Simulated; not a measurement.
Th XLIX, 42 electrons, occupied as [Kr] 4d6.

All-electron calculation, scalar-relativistic Kohn-Sham, BLYP, spin-polarised, spherical densities, finite nucleus; open shells are filled with parallel spins first (spin-orbit coupling, left out, can overturn this in heavy ions); Fermi nuclear charge, rms radius 5.7848 fm. Program: a radial shooting solver on a logarithmic mesh with Libxc functionals.

Energy parts (eV):
| part | energy |
|---|---|
| total | -676014.80 |
| kinetic | 794020.81 |
| electron-nucleus | -1602185.76 |
| Hartree | 141919.15 |
| exchange-correlation | -9769.01 |

Orbitals (lengths in bohr, moments of r in powers of bohr; r(max) is where P^2 peaks):
orbital  occ.  eigenvalue (eV)    r(max)
1s up       1        -112264.1  0.008453
1s down     1        -112264.0  0.008453
2s up       1        -22732.26   0.04996
2s down     1        -22726.56   0.04995
2p up       3        -19419.65   0.04242
2p down     3        -19414.78   0.04242
3s up       1        -7397.674    0.1407
3s down     1        -7394.801    0.1407
3p up       3        -6467.204    0.1426
3p down     3        -6464.014    0.1426
3d up       5        -5648.770    0.1163
3d down     5        -5643.965    0.1163
4s up       1        -3326.213    0.3016
4s down     1        -3312.723    0.3015
4p up       3        -2989.134    0.3163
4p down     3        -2975.883    0.3163
4d up       5        -2665.599    0.3114
4d down     1        -2652.298    0.3113
5s up       0        -1873.433    0.5469
5s down     0        -1867.341    0.5480
5p up       0        -1724.333    0.5775
5p down     0        -1719.059    0.5789

The highest occupied level is 4d down at -2652.3 eV. The spin density at the nucleus is -104.1 e/bohr^3 (1s -11.5, 2s -104.0, 3s -1.4, 4s 12.7).

The run behind this took 0.21 s of wall time on one thread (processor not recorded).
